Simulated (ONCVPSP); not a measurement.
## Building the ONCV potential for Lr (PBE, scalar-relativistic).

```
Element                 : lawrencium (Lr)
Generator               : ONCVPSP 4.0.1
Type                    : optimised norm-conserving Vanderbilt (ONCV)
Functional              : PBE
Relativity              : scalar-relativistic
Frozen core             : [Xe] 4f14 5d10
Valence charge          : 25
Reference configuration : 5f13 6s2 6p6 6d1 7s2 7p1
Partial waves           : 6s+7s: rc 1.65 bohr, ncon 4, nbas 8, qcut 6.6 1/bohr, 2 projectors; 6p+7p: rc 2.05 bohr, ncon 3, nbas 6, qcut 7.4 1/bohr, 2 projectors; 6d: rc 1.55 bohr, ncon 4, nbas 8, qcut 6.6 1/bohr, 3 projectors, debl 2 Ha; 5f: rc 1.40 bohr, ncon 3, nbas 7, qcut 10 1/bohr, 2 projectors, debl 1.5 Ha
Local potential         : polynomial inside 1.10 bohr (lpopt 5, dvloc0 1 Ha)
Core correction         : polynomial model core, fcfact 0.7
```

Poles of the logarithmic derivatives, all-electron (AE) and pseudo (PS). s: poles at -2.1 (AE) and -2.1 (PS) Ha. p: poles at -0.8 (AE) and -0.8, 1.6 (PS) Ha. d: poles at 4.5 (AE) and 4.5 (PS) Ha. f: poles at 0.1 (AE) and 0.1 (PS) Ha. Test radii: s 1.68, p 2.08, d 1.57, f 1.42 bohr.

* Cutoffs needed: 48 Ha and 117 Ha (the cutoffs (Ha) at which the residual kinetic energy of the hardest occupied pseudo-wave falls to 1 and 0.1 mHa per electron)
* Ghost test: ghosts flagged at negative energy: s at -151.3 eV, d at -136.2 eV; GHOST(+) flagged for p at 43.0 eV, d at 556.6 eV; a true bound ghost makes a file unfit for plane-wave use
* Largest excitation error: -33 meV (all-electron minus pseudo) for 5f14 6s1 6p6 6d0 7s2 7p1, out of 4 test configurations
* rms error of d²Exc/dni dnj: 2.72 mHa without and 0.98 mHa with the model core

The ONCVPSP run behind this took 6.4 s of wall time on one thread (processor not recorded).
